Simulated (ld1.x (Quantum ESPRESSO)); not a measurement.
# thorium: one change to a TM potential, before and after

ld1.x (Quantum ESPRESSO) 7.5 input, shortened:

```
&input
   title='Th', zed=90., rel=2, dft='PBESOL', iswitch=3,
   config='[Rn] 5f0 6d2 7s2 7p0', rel_dist='average'
 /
 &inputp
   pseudotype=2, tm=.true., lloc=0,
   nlcc=.false.
 /
4
6P  2  1   6.00   0.00  2.20  2.20  0.0
6D  3  2   2.00   0.00  3.35  3.35  0.0
5F  4  3   0.00   0.00  1.90  1.90  0.0
7S  1  0   2.00   0.00  3.80  3.80  0.0
 &test
   configts(1)='5f0 6p6 6d2 7s2 7p0'
 /
```

Open shells are filled in proportion to 2j + 1 (rel_dist='average').

Change: core correction a·sin(br)/r model core inside 1.08 bohr.

Cutoffs: the cutoffs (Ry, on a coarse ladder) from which the occupation-weighted sum of valence levels, in a spherical-Bessel basis at the reference potential, stays within 10 and 1 mRy of its value at 400 Ry; they do not see the model core or the augmentation charge, which bear on the density cutoff. Errors are all-electron minus pseudo energies relative to the spin-unpolarised reference configuration.

How do hardness, ghosts and transferability respond?

The potential gets neither clearly harder nor softer (30 Ry and 45 Ry → 30 Ry and 45 Ry); the number of tests that count goes from 6 to 7; of the 6 tests that both files solve, the error grows in 3 and shrinks in 0 by more than 15 % and 0.3 meV (median size 15.6 → 24.2 meV); neither file shows a bound ghost at the reference potential, the only one tested. A model core, the more so a compact one, raises the density cutoff, which this test does not measure.

```csv
quantity,base,changed
"cutoff, loose",30 Ry,30 Ry
"cutoff, tight",45 Ry,45 Ry
bound ghosts,none,none
"tests counted (converged, no solver errors)",6 of 7,7 of 7
"error for 5f0 6p6 6d2 7s1 7p0, meV [ΔE 6.93 eV]",-3.6,-3.4
"error for 5f0 6p6 6d2 7s0 7p0, meV [ΔE 19.13 eV]",-24,-26
"error for 5f0 6p6 6d1 7s0 7p0, meV [ΔE 37.90 eV]",-7.7,-22
"error for 5f1 6p6 6d2 7s0 7p0, meV [ΔE 8.16 eV]",-282,-486
"error for 5f1 6p6 6d1 7s2 7p0, meV [ΔE 0.34 eV]",-37,-233
"error for 5f0 6p6 6d2 7s1.5 7p0, meV [ΔE 2.83 eV]",-0.8,-0.7
s: phases at 4.08 bohr within 0.05 rad from the reference energy up to (Ry; the scan ends near 5),1.1,1.1
p1/2: phases at 4.08 bohr within 0.05 rad from the reference energy up to (Ry; the scan ends near 5),-0.6,-0.6
p3/2: phases at 4.08 bohr within 0.05 rad from the reference energy up to (Ry; the scan ends near 5),-0.4,-0.4
d3/2: phases at 4.08 bohr within 0.05 rad from the reference energy up to (Ry; the scan ends near 5),0.7,0.7
d5/2: phases at 4.08 bohr within 0.05 rad from the reference energy up to (Ry; the scan ends near 5),0.8,0.8
f5/2: phases at 4.08 bohr within 0.05 rad from the reference energy up to (Ry; the scan ends near 5),0.2,0.2
f7/2: phases at 4.08 bohr within 0.05 rad from the reference energy up to (Ry; the scan ends near 5),0.2,0.2
```

Base: The cutoffs count occupied waves only; the empty 5f level needs 70 Ry at the loose tolerance. Tests not counted: 5f1 6p6 6d1 7s1 7p0 (pseudo-atom not self-consistent, printed error -107 meV). ld1.x printed “convergence not achieved” for 3 of the counted tests; their residual had stalled under 1e-8, short of the target of 1e-14. Changed file: The cutoffs count occupied waves only; the empty 5f level needs 70 Ry at the loose tolerance.

Of two timed runs behind this, the shorter needed 4.6 s of wall time and the longer 6.6 s, on one thread (processor not recorded).
